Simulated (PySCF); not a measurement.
All values below come from ωB97X-D3(BJ)/def2-TZVP // B3LYP-D3(BJ)/def2-TZVP (PySCF). The molecule is linear H–B–B–B–N–H, which has two electrons in a degenerate π pair. It is run as a closed-shell singlet, which puts both in one π orbital and breaks the cylindrical symmetry; by Hund's rule the triplet, for which no SCF was run, is expected to lie lower. Orbital levels, excitations and the energy of ionisation all refer to this singlet. The TDA solver returns only positive roots, so excitations within the π pair that fall at or below zero are not listed, and the positive triplet energies do not show that the singlet is the ground state.

```python
import json, numpy as np
from pyscf import gto, dft
from fastk import lowrank_exchange
atoms = """
B      2.180389     0.116420     0.239874
B      0.669364    -0.005339     0.071518
B     -0.912922    -0.131708    -0.101842
N     -2.146692    -0.230546    -0.236213
H      3.340385     0.209357     0.368885
H     -3.130522    -0.309407    -0.342223
"""
def scf(charge, spin, dm0=None):
    mol = gto.M(atom=atoms, basis='def2-tzvp', ecp={}, charge=charge, spin=spin, verbose=4, max_memory=4298)
    mf = dft.KS(mol, xc='wb97x-d3bj').density_fit(auxbasis="def2-universal-jkfit")
    mf.grids.level = 3
    mf.conv_tol = 1e-8
    mf.max_cycle = 60
    mf.kernel(dm0)
    if not mf.converged:
        mf = mf.newton().run(mf.mo_coeff, mf.mo_occ).undo_soscf()
    return mf
mf = scf(0, 0)
lowrank_exchange(mf)  # same exchange matrices as the stock routine, built faster for response steps
e, occ = np.ravel(mf.mo_energy), np.ravel(mf.mo_occ)
ev = 27.211386245988
occupied, empty = np.sort(e[occ > 0]) * ev, np.sort(e[occ == 0]) * ev
print("highest occupied levels (eV):", np.round(occupied[-6:], 3))
print("lowest empty levels (eV):", np.round(empty[:6], 3))
res = dict(converged=bool(mf.converged), energy=mf.e_tot, dispersion=float(mf.get_dispersion()) if mf.do_disp() else 0.0, nlc=bool(mf.do_nlc()), nao=mf.mol.nao, cycles=mf.cycles,
           occupied=occupied[-8:].tolist(), empty=empty[:8].tolist(), dipole=mf.dip_moment().tolist(), s2=float(mf.spin_square()[0]),
           mulliken=mf.mulliken_pop(verbose=3)[1].tolist(), meta_lowdin=mf.mulliken_meta(verbose=3)[1].tolist())
mf.grids = dft.gen_grid.Grids(mf.mol).set(level=1).build()  # coarser grid for the response steps
for singlet, n in ((True, 6), (False, 3)):
    td = mf.TDA(); td.singlet = singlet; td.nstates = n; td.conv_tol = 1e-4; td.kernel(); td.analyze(verbose=3)
    res["singlets" if singlet else "triplets"] = dict(e=(td.e * ev).tolist(), converged=np.ravel(td.converged).tolist(), f=td.oscillator_strength().tolist() if singlet else None)
dm = mf.make_rdm1()
res["vertical"] = []
for charge, spin in [(1, 1)]:
    ion = scf(charge, spin, np.array([dm / 2, dm / 2]) if dm.ndim == 2 else dm.sum(0))
    res["vertical"].append(dict(charge=charge, spin=spin, energy=ion.e_tot, converged=bool(ion.converged), s2=float(ion.spin_square()[0]), homo=float(np.ravel(ion.mo_energy)[np.ravel(ion.mo_occ) > 0].max() * ev)))
json.dump(res, open("result.json", "w"))
```

Output (fastk is a local helper that only speeds up exchange builds; the second block of atomic charges is the meta-Löwdin one):

```
nuclear repulsion = 57.5367383351635
number of shells = 52
number of NR pGTOs = 200
number of NR cGTOs = 136
basis = def2-tzvp
ecp = {}

******** <class 'pyscf.df.df_jk.DFRKS'> ********
method = DFRKS
initial guess = minao
damping factor = 0
level_shift factor = 0
DIIS = <class 'pyscf.scf.diis.CDIIS'>
diis_start_cycle = 1
diis_space = 8
diis_damp = 0
SCF conv_tol = 1e-08
SCF conv_tol_grad = None
SCF max_cycles = 60
direct_scf = False
XC library pyscf.dft.libxc version 7.1.2
    S. Lehtola, C. Steigemann, M. J. T. Oliveira, and M. A. L. Marques,  SoftwareX 7, 1–5 (2018)
XC functionals = wb97x-d3bj
    N. Mardirossian and M. Head-Gordon,  Phys. Chem. Chem. Phys. 16, 9904–9924 (2014)
radial grids:
    Treutler-Ahlrichs [JCP 102, 346 (1995); DOI:10.1063/1.469408] (M4) radial grids

becke partition: Becke, JCP 88, 2547 (1988); DOI:10.1063/1.454033
grids dens level: 3
symmetrized grids: False
small_rho_cutoff = 0
Initial guess from minao.
tot grids = 75656
******** <class 'pyscf.df.df.DF'> ********
auxbasis = def2-universal-jkfit
Create RSH-DF object <pyscf.df.df.DF object at 0xff228351990> for omega=0.3
******** <class 'pyscf.df.df.DF'> ********
auxbasis = auxmol.basis = def2-universal-jkfit
Calc dispersion correction with DFTD3.
Parameters: xc=wb97x, version=d3bj, atm=False
init E= -130.870833950107

WARN: HOMO -0.175090700198797 == LUMO -0.175090586512531

cycle= 1 E= -130.400536579866  delta_E= 0.47  |g|= 0.488  |ddm|= 2.36
  HOMO = -0.268627902002068  LUMO = -0.110883493838248  gap/eV = 4.29244
cycle= 2 E= -130.384630754551  delta_E= 0.0159  |g|= 0.624  |ddm|= 0.742
  HOMO = -0.304341462411454  LUMO = -0.0831470462213684  gap/eV = 6.01901
cycle= 3 E= -130.471892090201  delta_E= -0.0873  |g|= 0.0647  |ddm|= 0.311
  HOMO = -0.302809149185224  LUMO = -0.0772396711521282  gap/eV = 6.13806
cycle= 4 E= -130.473287266358  delta_E= -0.0014  |g|= 0.029  |ddm|= 0.13
  HOMO = -0.30311060672949  LUMO = -0.0760144670787071  gap/eV = 6.17960
cycle= 5 E= -130.473621056477  delta_E= -0.000334  |g|= 0.00462  |ddm|= 0.0529
  HOMO = -0.303552424405389  LUMO = -0.0763643919746251  gap/eV = 6.18210
cycle= 6 E= -130.473639036306  delta_E= -1.8e-05  |g|= 0.0013  |ddm|= 0.0147
  HOMO = -0.303511657653548  LUMO = -0.0762486981268342  gap/eV = 6.18414
cycle= 7 E= -130.473641484996  delta_E= -2.45e-06  |g|= 0.000661  |ddm|= 0.00521
  HOMO = -0.303564251770347  LUMO = -0.0762537699023937  gap/eV = 6.18543
cycle= 8 E= -130.473641841872  delta_E= -3.57e-07  |g|= 0.000137  |ddm|= 0.00216
  HOMO = -0.303569178235842  LUMO = -0.0762497444183996  gap/eV = 6.18568
cycle= 9 E= -130.473641866845  delta_E= -2.5e-08  |g|= 4.46e-05  |ddm|= 0.000526
  HOMO = -0.30356559675873  LUMO = -0.0762474823031845  gap/eV = 6.18564
cycle= 10 E= -130.473641870258  delta_E= -3.41e-09  |g|= 1.21e-05  |ddm|= 0.000151
  HOMO = -0.303567342023937  LUMO = -0.0762495632623175  gap/eV = 6.18563
Extra cycle  E= -130.47364187044  delta_E= -1.83e-10  |g|= 7.12e-06  |ddm|= 3e-05
converged SCF energy = -130.47364187044
highest occupied levels (eV): [-17.694 -15.642 -13.559 -11.274 -11.136  -8.26 ]
lowest empty levels (eV): [-2.075  1.256  1.582  2.625  3.18   3.915]
Calc dispersion correction with DFTD3.
Parameters: xc=wb97x, version=d3bj, atm=False
Dipole moment(X, Y, Z, Debye):  0.53713,  0.04437,  0.06219
 ** Mulliken atomic charges  **
charge of    0B =      0.21972
charge of    1B =     -0.29880
charge of    2B =     -0.08355
charge of    3N =     -0.20464
charge of    4H =      0.09550
charge of    5H =      0.27177
 ** Mulliken atomic charges  **
charge of    0B =      0.01486
charge of    1B =     -0.05757
charge of    2B =      0.05380
charge of    3N =     -0.34217
charge of    4H =      0.05987
charge of    5H =      0.27121
tot grids = 25608

******** <class 'pyscf.tdscf.rks.TDA'> for <class 'pyscf.df.df_jk.DFRKS'> ********
nstates = 6 singlet
deg_eia_thresh = 1.000e-03
wfnsym = None
conv_tol = 0.0001
eigh lindep = 1e-12
eigh level_shift = 0
eigh max_cycle = 100

Excitation energies (eV)
[3.85733199 4.28022592 4.76067481 4.9641755  5.81925222 6.31796947]

** Singlet excitation energies and oscillator strengths **
Excited State   1:      3.85733 eV    321.42 nm  f=0.0000
Excited State   2:      4.28023 eV    289.67 nm  f=0.0000
Excited State   3:      4.76067 eV    260.43 nm  f=0.0154
Excited State   4:      4.96418 eV    249.76 nm  f=0.0000
Excited State   5:      5.81925 eV    213.06 nm  f=1.1078
Excited State   6:      6.31797 eV    196.24 nm  f=0.1839

******** <class 'pyscf.tdscf.rks.TDA'> for <class 'pyscf.df.df_jk.DFRKS'> ********
nstates = 3 triplet
deg_eia_thresh = 1.000e-03
wfnsym = None
conv_tol = 0.0001
eigh lindep = 1e-12
eigh level_shift = 0
eigh max_cycle = 100

Excitation energies (eV)
[2.97585022 3.652364   3.66600951]

** Triplet excitation energies and oscillator strengths **
Excited State   1:      2.97585 eV    416.63 nm  f=0.0000
Excited State   2:      3.65236 eV    339.46 nm  f=0.0000
Excited State   3:      3.66601 eV    338.20 nm  f=0.0000

nuclear repulsion = 57.5367383351635
number of shells = 52
number of NR pGTOs = 200
number of NR cGTOs = 136
basis = def2-tzvp
ecp = {}

******** <class 'pyscf.df.df_jk.DFUKS'> ********
method = DFUKS
initial guess = minao
damping factor = 0
level_shift factor = 0
DIIS = <class 'pyscf.scf.diis.CDIIS'>
diis_start_cycle = 1
diis_space = 8
diis_damp = 0
SCF conv_tol = 1e-08
SCF conv_tol_grad = None
SCF max_cycles = 60
direct_scf = False
number electrons alpha = 12  beta = 11
XC library pyscf.dft.libxc version 7.1.2
    S. Lehtola, C. Steigemann, M. J. T. Oliveira, and M. A. L. Marques,  SoftwareX 7, 1–5 (2018)
XC functionals = wb97x-d3bj
    N. Mardirossian and M. Head-Gordon,  Phys. Chem. Chem. Phys. 16, 9904–9924 (2014)
radial grids:
    Treutler-Ahlrichs [JCP 102, 346 (1995); DOI:10.1063/1.469408] (M4) radial grids

becke partition: Becke, JCP 88, 2547 (1988); DOI:10.1063/1.454033
grids dens level: 3
symmetrized grids: False
small_rho_cutoff = 0
tot grids = 75656
******** <class 'pyscf.df.df.DF'> ********
auxbasis = def2-universal-jkfit
Create RSH-DF object <pyscf.df.df.DF object at 0xff1fe662e90> for omega=0.3
******** <class 'pyscf.df.df.DF'> ********
auxbasis = auxmol.basis = def2-universal-jkfit
Calc dispersion correction with DFTD3.
Parameters: xc=wb97x, version=d3bj, atm=False
init E= -130.47364187044
  alpha nocc = 12  HOMO = -0.303566715085909  LUMO = -0.0762489664722796
  beta  nocc = 11  HOMO = -0.409224392280124  LUMO = -0.303566715085909

WARN: HOMO -0.303566715085909 >= LUMO -0.303566715085909

cycle= 1 E= -130.136918826571  delta_E= 0.337  |g|= 0.174  |ddm|= 0.366
  alpha nocc = 12  HOMO = -0.594757710183906  LUMO = -0.371199458100404
  beta  nocc = 11  HOMO = -0.601432367544452  LUMO = -0.384387568513806
  HOMO = -0.594757710184  LUMO = -0.384387568514  gap/eV = 5.72446
cycle= 2 E= -130.16405424936  delta_E= -0.0271  |g|= 0.0967  |ddm|= 0.366
  alpha nocc = 12  HOMO = -0.587895940469625  LUMO = -0.317095531708198
  beta  nocc = 11  HOMO = -0.612683525629024  LUMO = -0.329312570383353
  HOMO = -0.58789594047  LUMO = -0.329312570383  gap/eV = 7.03641
cycle= 3 E= -130.16776619881  delta_E= -0.00371  |g|= 0.0752  |ddm|= 0.175
  alpha nocc = 12  HOMO = -0.580047439764822  LUMO = -0.309734367935961
  beta  nocc = 11  HOMO = -0.598625459079523  LUMO = -0.32404325669963
  HOMO = -0.580047439765  LUMO = -0.3240432567  gap/eV = 6.96623
cycle= 4 E= -130.170275482845  delta_E= -0.00251  |g|= 0.00983  |ddm|= 0.0451
  alpha nocc = 12  HOMO = -0.579924702839152  LUMO = -0.30452635057711
  beta  nocc = 11  HOMO = -0.598771291348282  LUMO = -0.321675114321225
  HOMO = -0.579924702839  LUMO = -0.321675114321  gap/eV = 7.02733
cycle= 5 E= -130.170518200259  delta_E= -0.000243  |g|= 0.00361  |ddm|= 0.031
  alpha nocc = 12  HOMO = -0.580658101286843  LUMO = -0.303643167682528
  beta  nocc = 11  HOMO = -0.60015900105089  LUMO = -0.321839178558532
  HOMO = -0.580658101287  LUMO = -0.321839178559  gap/eV = 7.04282
cycle= 6 E= -130.170572917613  delta_E= -5.47e-05  |g|= 0.0019  |ddm|= 0.0117
  alpha nocc = 12  HOMO = -0.580885927712238  LUMO = -0.303318149652251
  beta  nocc = 11  HOMO = -0.600609865629508  LUMO = -0.322041834247329
  HOMO = -0.580885927712  LUMO = -0.322041834247  gap/eV = 7.04351
cycle= 7 E= -130.17059175401  delta_E= -1.88e-05  |g|= 0.00097  |ddm|= 0.00573
  alpha nocc = 12  HOMO = -0.58091642555665  LUMO = -0.303182100111709
  beta  nocc = 11  HOMO = -0.601094258111499  LUMO = -0.322088345807698
  HOMO = -0.580916425557  LUMO = -0.322088345808  gap/eV = 7.04307
cycle= 8 E= -130.170598000961  delta_E= -6.25e-06  |g|= 0.000576  |ddm|= 0.00297
  alpha nocc = 12  HOMO = -0.58080663178769  LUMO = -0.303092908833479
  beta  nocc = 11  HOMO = -0.601290312487764  LUMO = -0.322098710325406
  HOMO = -0.580806631788  LUMO = -0.322098710325  gap/eV = 7.03980
cycle= 9 E= -130.170600423027  delta_E= -2.42e-06  |g|= 0.000297  |ddm|= 0.00211
  alpha nocc = 12  HOMO = -0.58074390428806  LUMO = -0.303043218201513
  beta  nocc = 11  HOMO = -0.601487806223021  LUMO = -0.322117503436381
  HOMO = -0.580743904288  LUMO = -0.322117503436  gap/eV = 7.03758
cycle= 10 E= -130.170601070522  delta_E= -6.47e-07  |g|= 0.000128  |ddm|= 0.00136
  alpha nocc = 12  HOMO = -0.580707160844483  LUMO = -0.303037096250169
  beta  nocc = 11  HOMO = -0.601511083199118  LUMO = -0.322137936720171
  HOMO = -0.580707160844  LUMO = -0.32213793672  gap/eV = 7.03603
cycle= 11 E= -130.170601166354  delta_E= -9.58e-08  |g|= 4.85e-05  |ddm|= 0.000583
  alpha nocc = 12  HOMO = -0.580695427177275  LUMO = -0.303037090751499
  beta  nocc = 11  HOMO = -0.601529446286513  LUMO = -0.322146016277504
  HOMO = -0.580695427177  LUMO = -0.322146016278  gap/eV = 7.03549
cycle= 12 E= -130.170601179505  delta_E= -1.32e-08  |g|= 2.41e-05  |ddm|= 0.00021
  alpha nocc = 12  HOMO = -0.58069009316179  LUMO = -0.303039443601255
  beta  nocc = 11  HOMO = -0.601530778059967  LUMO = -0.322148165952351
  HOMO = -0.580690093162  LUMO = -0.322148165952  gap/eV = 7.03528
cycle= 13 E= -130.170601182286  delta_E= -2.78e-09  |g|= 1.6e-05  |ddm|= 8.33e-05
  alpha nocc = 12  HOMO = -0.580689999139505  LUMO = -0.30303714514195
  beta  nocc = 11  HOMO = -0.601534963032772  LUMO = -0.322145485636325
  HOMO = -0.58068999914  LUMO = -0.322145485636  gap/eV = 7.03535
Extra cycle  E= -130.170601183215  delta_E= -9.29e-10  |g|= 1.63e-05  |ddm|= 3.05e-05
converged SCF energy = -130.170601183215  <S^2> = 0.7550323  2S+1 = 2.005026
```

Cost: very roughly 120 core-seconds.
